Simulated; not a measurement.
Relaxation of CH8B3NSi (14 atoms, charge 0, multiplicity 1), to a largest force component of 0.015 eV/Å in at most 40 steps.

The calculation used RKS PBE-D4/6-31G.

```xyz
14
Properties=species:S:1:pos:R:3:forces:R:3
B -1.265 -2.176 1.387 -0.62 0.21 -1.59
B -0.106 -1.088 1.824 0.68 0.16 1.10
B 0.529 0.094 0.827 1.21 0.71 0.71
C 0.153 0.455 -0.618 -3.27 -1.53 -1.16
N -0.948 -0.135 -1.142 1.49 -0.77 3.12
Si 0.969 1.789 -1.548 0.33 0.80 -0.61
H -1.751 -2.117 0.295 -0.08 -0.37 -0.18
H -1.661 -2.916 2.144 -0.98 -1.53 1.34
H 0.345 -1.183 2.956 0.08 0.15 -0.12
H 1.466 0.709 1.316 -0.03 0.19 -0.33
H -1.302 0.112 -2.046 -0.09 0.99 -1.69
H 0.399 3.087 -1.197 -0.45 0.90 0.22
H 2.344 1.796 -1.194 1.88 0.16 0.31
H 0.816 1.545 -2.975 -0.16 -0.07 -1.12
```

Task: Where does it end, and by what steps?

Result: The forces met the threshold. Limits of this set-up: no polarisation functions. After 31 steps the energy has fallen by 4.322 eV; H8 moved furthest, 1.95 Å. Parted: B1–H7. Joined: B1–N5, B2–H7.

| step | energy less start (eV) | largest force component (eV/Å) | accepted |
| --- | --- | --- | --- |
| 0 | 0.0000 | 3.272 | yes |
| 2 | -0.9093 | 0.786 | yes |
| 4 | -1.3207 | 0.903 | yes |
| 6 | -1.8277 | 0.761 | yes |
| 8 | -2.2048 | 0.556 | yes |
| 10 | -2.4147 | 0.466 | yes |
| 12 | -2.5741 | 0.242 | yes |
| 14 | -3.0271 | 0.854 | yes |
| 16 | -3.6251 | 1.502 | yes |
| 18 | -3.8313 | 0.314 | yes |
| 20 | -3.9019 | 0.429 | yes |
| 22 | -4.1406 | 0.853 | yes |
| 24 | -4.1662 | 1.187 | no |
| 26 | -4.3141 | 0.154 | yes |
| 28 | -4.3212 | 0.053 | yes |
| 30 | -4.3215 | 0.020 | yes |
| 31 | -4.3216 | 0.010 | yes |

```xyz
14
Properties=species:S:1:pos:R:3
B -1.166 -1.133 0.680
B 0.225 -1.479 1.602
B 0.536 0.051 1.113
C 0.137 0.408 -0.337
N -0.929 -0.385 -0.613
Si 0.848 1.708 -1.559
H -0.204 -2.268 0.638
H -2.271 -1.431 1.043
H 0.251 -2.041 2.658
H 0.856 0.858 1.952
H -1.395 -0.468 -1.518
H 0.451 3.096 -1.110
H 2.352 1.597 -1.571
H 0.295 1.458 -2.949
```

Whether the end is a true minimum wasn't checked by a vibrational analysis.

Run time: 2.4 min on 1 thread of Arm Neoverse V2, with other jobs on the host, peak memory 0.18 GiB.
